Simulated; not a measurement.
Values are calculated unless marked as measured or tabulated.
Q: These are the eigenvalues of the occupied orbitals of an atom or ion with whole-number occupations (eV). Level of theory: Dirac Kohn-Sham, LB94 model potential, spin-unpolarised, spherical densities, finite nucleus; Fermi nuclear charge, rms radius of each element as measured or else 0.836 A^(1/3) + 0.57 fm (a radial shooting solver on a logarithmic mesh with Libxc functionals).

orbital  eigenvalue
1s1/2     -120273.7

Which element is it, and in what charge state? The configuration may be excited. Open shells, if any, fill j = l - 1/2 first.

A: Z = 89, actinium, charge +87: Ac87+ in [He]. The 1s level, -4420 hartree, gives Z - s = 94.0 by -(Z - s)^2/2, which with screening and relativity narrows Z to a few neighbours, and the depths must fix Z and the occupations together.

Cost: the run behind this took 0.01 s of wall time on one thread (processor not recorded).
